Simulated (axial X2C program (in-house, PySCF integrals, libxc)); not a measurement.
# Excited states of AcCl by EOM-EE-CCSD

Calculated with an in-house all-electron X2C program for linear molecules (integrals from PySCF): two-component X2C with atomic mean-field Coulomb and Gaunt terms, Gaussian nuclei, basis Ac dyall-cv3z, Cl dyall-av3z with contracted cores.

R = 2.613 Å (near the PBE0 minimum at charge 0 of the determinant lowest at the starting distance; the state shown can have its own minimum elsewhere).

Hartree–Fock spinors of AcCl (one of each Kramers pair; a window near the gap, which can cut inner shells):

| ω | occupied | ε (eV) | character |
| --- | --- | --- | --- |
| 3/2 | yes | -24.61 | 98% Ac p |
| 1/2 | yes | -24.28 | 81% Ac p, 10% Cl s, 4% Cl p |
| 1/2 | yes | -12.49 | 82% Cl p, 8% Ac d, 4% Ac p |
| 1/2 | yes | -12.12 | 82% Cl p, 6% Ac d, 6% Ac f |
| 3/2 | yes | -12.01 | 82% Cl p, 6% Ac d, 6% Ac f |
| 1/2 | yes | -5.45 | 72% Ac s, 10% Ac d, 8% Ac p |
| 1/2 | no | 0.17 | 84% Ac p, 13% Ac d, 2% Cl p |
| 3/2 | no | 0.33 | 88% Ac p, 9% Ac d, 2% Cl p |
| 1/2 | no | 0.43 | 76% Ac p, 18% Ac d, 3% Ac s |
| 3/2 | no | 1.03 | 98% Ac d |
| 5/2 | no | 1.09 | 98% Ac d |
| 1/2 | no | 1.39 | 76% Ac s, 10% Cl p, 9% Ac p |

Vertical excitation energies from the closed-shell determinant state of AcCl:

```json
{"Ω": "1", "excitation (eV)": "0.922", "cm⁻¹": "7440", "hole of the leading pair": "72% Ac sσ, 10% Ac dσ, 8% Ac pσ", "particle of the leading pair": "97% Ac dδ", "weight of the pair (for Ω = 0 its time-reversed partner can hold as much again)": "0.97", "singles weight": "0.97"}
{"Ω": "2", "excitation (eV)": "1.002", "cm⁻¹": "8083", "hole of the leading pair": "72% Ac sσ, 10% Ac dσ, 8% Ac pσ", "particle of the leading pair": "96% Ac dδ", "weight of the pair (for Ω = 0 its time-reversed partner can hold as much again)": "0.64", "singles weight": "0.97"}
{"Ω": "3", "excitation (eV)": "1.132", "cm⁻¹": "9128", "hole of the leading pair": "72% Ac sσ, 10% Ac dσ, 8% Ac pσ", "particle of the leading pair": "99% Ac dδ", "weight of the pair (for Ω = 0 its time-reversed partner can hold as much again)": "0.97", "singles weight": "0.97"}
```

This point took 61 s on 1 thread of Arm Neoverse V2 (shared host).

Reference electrons by ω block (each with its −ω partner): 1/2: 32, 3/2: 15, 5/2: 5, 7/2: 1. 18 electrons of AcCl correlated (inner shells frozen), 84 natural virtual spinors (a truncated set); levels can be off by some tenths of an eV. Roots sought by Ω: (0: 5, 1: 4, 2: 3, 3: 1); the list ends where they run out and leaves out roots under 60 % singles weight. The solver can skip a root, and states that need a further excitation, which the method places far too high, are missing though they may lie low or lowest. T1 of the reference 0.017 (Lee–Taylor). Number of frozen shells: Ac 5 s, 4 p, 3 d, 1 f; Cl 2 s, 1 p.
